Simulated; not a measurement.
Consider the cleavage of the Si–B bond: `CB(C)[SiH2]N` + `N=C(F)S` → `N=C(F)S[SiH2]N` + `CBC`.

Calculated with an electronic-structure code (gas phase, PBE0-D4/def2-TZVP geometries, no zero-point term in ΔE). CCSD(T)/CBS adds triple-zeta CCSD(T) − MP2 to the extrapolated MP2 energy (def2 sets, frozen cores). DFT in def2-TZVPP. One conformer a species, not always the lowest.

```tsv
level	ΔE (kJ/mol)
RPA@PBE/def2-TZVPP	-91.5
MP2/def2-QZVPP	-106.1
```

Task: What does CCSD(T)/CBS give? (Best estimate.)

Result: the program gave: -98.0 kJ/mol. The listed levels differ from it by 6.5, -8.1 kJ/mol.

Largest T1 diagnostic among the species: 0.014.

Leaving LDA and LC-ωPBE aside and taking each functional with its dispersion term where it has one, the values, not all of them listed here, spread over 13.7 kJ/mol, from BHLYP-D4 to revPBE-D4. At CCSD(T), def2-SVP lies +4.5 kJ/mol from the extrapolated value and def2-TZVPP +2.8 kJ/mol. From BLYP to BHLYP (50 % exact exchange), in def2-TZVPP and without D4, ΔE moves by −8.2 kJ/mol.

CCSD(T)/CBS has its own doubt, a few kJ/mol and more with outer-core shells, so smaller differences from it don't rank the levels.

Wall-clock times of runs on species here (6 to 15 atoms): revPBE-D4/def2-TZVPP single point (4 runs), 1.1 to 3.9 s each; CCSD(T)/def2-TZVPP single point (4 runs), 12 s to 7.3 min each. They ran on 2 to 4 threads of AMD EPYC 7R43 (where recorded). Some hosts were shared, and the program was a development build.
